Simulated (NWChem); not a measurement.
System: CH8BP; SMILES of its parts BC.P

```xyz
11

B      0.7481    -0.6553     0.0000
H      1.4357    -0.5616    -1.0127
H      1.4357    -0.5616     1.0127
C     -0.3679    -1.8199     0.0000
H      0.1518    -2.7929     0.0000
H     -1.0187    -1.8163    -0.8908
H     -1.0187    -1.8163     0.8908
P     -0.0946     1.1060     0.0000
H     -0.9415     1.4688     1.0795
H     -0.9415     1.4688    -1.0795
H      0.7826     2.2173     0.0000
```
Atoms are numbered in this order, from 1.

Computed with NWChem. All runs use the structure optimised with PBE0/def2-SVP.

For level PBE/def2-SVP:

```
Item                         Result
---------------------------  ------
highest occupied level (eV)   -6.58
orbital gap (eV)               6.30
dipole (D)                     3.80
```

Task: What are these values for level PBE/def2-TZVP?

Result: 
| Item | Value |
|---|---|
| highest occupied level (eV) | -6.77 |
| orbital gap (eV) | 6.12 |
| dipole (D) | 3.55 |
